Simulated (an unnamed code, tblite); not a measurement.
Spin states of RhCl tetraazaporphyrin (C₁₆H₈ClN₈Rh), formally d⁶, each relaxed with PBE-D4/def2-SVP in the unnamed code. Electronic energies in the gas phase.

In the def2 sets Rh takes a core potential; there is no spin–orbit coupling. The xTB rows come from tblite. Correlated methods freeze 29 core orbitals; core or outer-core shells of Rh are correlated, in sets that lack core-valence functions. The rows differ in basis, and correlated rows in double-zeta sets carry the largest basis error. Single mean-field runs in def2-TZVP are fitted with def2-universal-jkfit.

Singlet geometry (C4v within 0.1 Å):

| atom | x (Å) | y (Å) | z (Å) |
| --- | --- | --- | --- |
| C1 | 2.621 | 3.248 | 0.702 |
| C2 | 1.777 | 3.836 | -0.203 |
| C3 | 0.790 | 2.832 | -0.592 |
| N4 | -0.204 | 3.050 | -1.450 |
| C5 | -1.094 | 2.128 | -1.808 |
| C6 | -2.181 | 2.356 | -2.757 |
| C7 | -2.887 | 1.188 | -2.857 |
| C8 | -2.250 | 0.217 | -1.972 |
| N9 | -2.674 | -1.033 | -1.798 |
| C10 | -2.082 | -1.915 | -0.997 |
| C11 | -2.535 | -3.291 | -0.810 |
| C12 | -1.691 | -3.878 | 0.096 |
| C13 | -0.704 | -2.875 | 0.484 |
| N14 | 0.271 | -3.083 | 1.366 |
| C15 | 1.174 | -2.168 | 1.708 |
| C16 | 2.252 | -2.392 | 2.668 |
| C17 | 2.959 | -1.223 | 2.767 |
| C18 | 2.331 | -0.257 | 1.870 |
| N19 | 2.742 | 0.999 | 1.713 |
| C20 | 2.169 | 1.872 | 0.888 |
| N21 | 1.078 | 1.656 | 0.071 |
| N22 | 1.273 | -0.875 | 1.234 |
| N23 | -0.962 | -1.714 | -0.216 |
| N24 | -1.159 | 0.818 | -1.377 |
| H25 | 3.489 | 3.672 | 1.218 |
| H26 | 1.791 | 4.855 | -0.605 |
| H27 | -2.343 | 3.311 | -3.269 |
| H28 | -3.766 | 0.958 | -3.470 |
| H29 | -3.396 | -3.719 | -1.334 |
| H30 | -1.699 | -4.901 | 0.489 |
| H31 | 2.415 | -3.348 | 3.177 |
| H32 | 3.840 | -0.995 | 3.377 |
| Rh33 | 0.004 | -0.002 | -0.004 |
| Cl34 | -1.348 | 0.671 | 1.694 |

Triplet geometry:

```csv
atom,x (Å),y (Å),z (Å)
C1,-0.226,-4.127,-0.810
C2,-1.209,-3.676,-1.664
C3,-1.287,-2.234,-1.514
N4,-2.125,-1.455,-2.198
C5,-2.186,-0.134,-2.059
C6,-3.154,0.722,-2.750
C7,-2.944,2.001,-2.315
C8,-1.842,1.953,-1.350
N9,-1.391,3.011,-0.681
C10,-0.436,2.947,0.247
C11,0.066,4.096,0.979
C12,1.049,3.645,1.832
C13,1.167,2.211,1.640
N14,2.033,1.437,2.294
C15,2.139,0.125,2.108
C16,3.035,-0.745,2.875
C17,2.825,-2.024,2.440
C18,1.798,-1.962,1.397
N19,1.302,-3.028,0.774
C20,0.318,-2.970,-0.123
N21,-0.352,-1.843,-0.570
N22,1.430,-0.648,1.217
N23,0.250,1.823,0.677
N24,-1.404,0.653,-1.243
H25,0.128,-5.151,-0.645
H26,-1.840,-4.246,-2.354
H27,-3.897,0.343,-3.460
H28,-3.475,2.921,-2.583
H29,-0.304,5.117,0.830
H30,1.664,4.212,2.539
H31,3.711,-0.379,3.655
H32,3.288,-2.957,2.778
Rh33,0.101,0.019,-0.106
Cl34,1.767,0.342,-1.858
```

Run but left out: HF/STO-3G, BHLYP-D4/def2-TZVP (singlet: restricted singlet, unstable in another Hartree–Fock run and untested here); HF/def2-SVP, MP2/def2-SVP (singlet: restricted singlet, unstable towards broken spin symmetry).

Only these spin states were relaxed. A quintet, which d6 allows, wasn't run and may lie lower.

Task: Estimate which spin state lies lowest at each of these levels, and by how much: GFN1-xTB; GFN2-xTB; PBE-D4/def2-TZVP; r2SCAN-D4/def2-TZVP; B97M-V/def2-TZVP; r2SCANh-D4/def2-TZVP; PBE0-D4/def2-TZVP; RPA@PBE/def2-SVP.

Result: 
```csv
level,triplet − singlet (kcal/mol),lowest of these,remarks
GFN1-xTB,28.9,singlet,–
GFN2-xTB,28.5,singlet,–
PBE-D4/def2-TZVP,19.7,singlet,restricted SCF unstable in HF (singlet)
r2SCAN-D4/def2-TZVP,18.5,singlet,restricted SCF unstable in HF (singlet)
B97M-V/def2-TZVP,21.1,singlet,restricted SCF unstable in HF (singlet)
r2SCANh-D4/def2-TZVP,18.9,singlet,restricted SCF unstable in HF (singlet)
PBE0-D4/def2-TZVP,21.3,singlet,restricted SCF unstable in HF (singlet)
RPA@PBE/def2-SVP,20.6,singlet,–
```

The xTB methods have no term that favours high spin, so they put low spin too low.

| state | donor atoms | mean metal–ligand distance (Å) | range (Å) | Mulliken spin on the metal (PBE0) |
| --- | --- | --- | --- | --- |
| singlet | 5 | 2.036 | 1.98–2.27 | 0 |
| triplet | 5 | 2.073 | 1.97–2.44 | 1.36 |

⟨S²⟩ at PBE0-D4/def2-SVP: singlet 0.00 (pure 0.00).

Time and hardware: timed runs behind this (inputs of 34 atoms), on AMD EPYC 7R13, plus one NVIDIA H100 GPU for 14 of the runs. Of these: r2SCANh-D4/def2-TZVP single point in the unnamed code (2 runs), 12 to 24 s each on one NVIDIA H100 GPU, with 2 threads; PBE-D4/def2-TZVP single point in the unnamed code (2 runs), 18 to 20 s each on one NVIDIA H100 GPU, with 2 threads; PBE0-D4/def2-TZVP single point in the unnamed code (2 runs), 20 to 24 s each on one NVIDIA H100 GPU, with 2 threads; B97M-V/def2-TZVP single point in the unnamed code (2 runs), 18 to 27 s each on one NVIDIA H100 GPU, with 2 threads; PBE-D4/def2-SVP relaxation in the unnamed code (2 runs), 40 to 79 s each on one NVIDIA H100 GPU, with 2 threads. The hosts and some GPUs were shared, and the unnamed code was a development build.
